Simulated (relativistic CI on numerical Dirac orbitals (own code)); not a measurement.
# Inner-shell lines of Lr LXXV

Calculated at this level of theory: Dirac-Coulomb-Breit CI, separate exchange-only KLI orbitals for each configuration, model QED, valence Slater integrals scaled by 0.85 (own radial code, finite nucleus).

Configuration list (outside the closed core 1s2 2s2 3s2 3p6 3d10): 2p⁶4s, 2p⁵4s², 2p⁵4s4d, 2p⁵4s5s, 2p⁵4p4d, 2p⁶4p, 2p⁵4s4p. Levels of other configurations are missing.

The table holds the strongest lines. The upper levels have an inner-shell vacancy. Auger decay, open to those above the ionisation limit, is not computed, and radiative decays to configurations outside the model are missing too. Absolute energies can be off by a few tenths of a per cent, and at this charge the scaling can make term splittings too narrow, so close lines can change order. LS names give the leading component, which can be well under half, for lower levels too. Brackets number the levels in order of energy.

```csv
E (eV),Upper,Lower,A (s⁻¹),gA (s⁻¹)
21121.7,2p⁵4s4p ²P3/2 [10],2p⁶4p ²P°3/2 [3],1.35e+14,5.40e+14
21124.4,2p⁵4s4p ⁴P5/2 [11],2p⁶4p ²P°3/2 [3],1.03e+14,6.20e+14
21126.0,2p⁵4s4p ²D3/2 [7],2p⁶4p ²P°1/2 [2],1.67e+14,6.68e+14
21127.7,2p⁵4s4p ²P1/2 [8],2p⁶4p ²P°1/2 [2],2.22e+14,4.44e+14
21131.1,2p⁵4s4p ²P1/2 [12],2p⁶4p ²P°3/2 [3],2.16e+14,4.33e+14
21138.2,2p⁵4s² ²P°3/2 [4],2p⁶4s ²S1/2 [1],1.76e+14,7.06e+14
21143.7,2p⁵4s4p ²D5/2 [13],2p⁶4p ²P°3/2 [3],1.23e+14,7.36e+14
22149.2,2p⁵4p4d ⁴D3/2 [33],2p⁶4p ²P°1/2 [2],1.67e+14,6.66e+14
22163.5,2p⁵4s4d ⁴D°3/2 [18],2p⁶4s ²S1/2 [1],1.17e+14,4.67e+14
22170.1,2p⁵4p4d ⁴D5/2 [51],2p⁶4p ²P°3/2 [3],8.69e+13,5.22e+14
22170.3,2p⁵4s4d ²P°1/2 [20],2p⁶4s ²S1/2 [1],2.11e+14,4.22e+14
22170.9,2p⁵4p4d ²D3/2 [52],2p⁶4p ²P°3/2 [3],1.48e+14,5.93e+14
22281.3,2p⁵4p4d ²D5/2 [61],2p⁶4p ²P°3/2 [3],2.53e+14,1.52e+15
22287.7,2p⁵4p4d ²P3/2 [63],2p⁶4p ²P°3/2 [3],3.19e+14,1.28e+15
22291.1,2p⁵4s4d ²P°3/2 [27],2p⁶4s ²S1/2 [1],2.98e+14,1.19e+15
22292.5,2p⁵4p4d ²P1/2 [64],2p⁶4p ²P°3/2 [3],6.47e+14,1.29e+15
22293.8,2p⁵4p4d ²P1/2 [44],2p⁶4p ²P°1/2 [2],2.79e+15,5.59e+15
22296.5,2p⁵4p4d ²D5/2 [66],2p⁶4p ²P°3/2 [3],2.05e+15,1.23e+16
22297.0,2p⁵4p4d ²D3/2 [45],2p⁶4p ²P°1/2 [2],2.74e+15,1.10e+16
22297.9,2p⁵4s4d ²P°3/2 [29],2p⁶4s ²S1/2 [1],2.56e+15,1.02e+16
22303.7,2p⁵4s4d ²P°1/2 [30],2p⁶4s ²S1/2 [1],2.76e+15,5.52e+15
22307.8,2p⁵4p4d ²P3/2 [68],2p⁶4p ²P°3/2 [3],7.34e+14,2.94e+15
22308.1,2p⁵4p4d ²D5/2 [69],2p⁶4p ²P°3/2 [3],5.02e+14,3.01e+15
22309.5,2p⁵4p4d ²P3/2 [70],2p⁶4p ²P°3/2 [3],1.67e+15,6.68e+15
22311.8,2p⁵4p4d ²S1/2 [71],2p⁶4p ²P°3/2 [3],2.16e+15,4.32e+15
27908.7,2p⁵4s4p ²D5/2 [81],2p⁶4p ²P°3/2 [3],6.52e+13,3.91e+14
28948.2,2p⁵4p4d ²D3/2 [94],2p⁶4p ²P°1/2 [2],2.02e+15,8.09e+15
28955.4,2p⁵4p4d ⁴F5/2 [101],2p⁶4p ²P°3/2 [3],8.58e+13,5.15e+14
28957.5,2p⁵4s4d ⁴D°1/2 [87],2p⁶4s ²S1/2 [1],2.18e+15,4.35e+15
28958.8,2p⁵4p4d ⁴D3/2 [102],2p⁶4p ²P°3/2 [3],5.10e+14,2.04e+15
28963.3,2p⁵4s4d ²P°3/2 [88],2p⁶4s ²S1/2 [1],2.14e+15,8.56e+15
28964.6,2p⁵4p4d ²P1/2 [95],2p⁶4p ²P°1/2 [2],2.11e+15,4.22e+15
28964.6,2p⁵4p4d ⁴D3/2 [105],2p⁶4p ²P°3/2 [3],1.61e+15,6.42e+15
28967.4,2p⁵4p4d ⁴P1/2 [106],2p⁶4p ²P°3/2 [3],2.07e+15,4.14e+15
28968.0,2p⁵4p4d ²D5/2 [107],2p⁶4p ²P°3/2 [3],2.01e+15,1.21e+16
```

Timing: the run behind this took 0.29 s on one thread (processor not recorded).
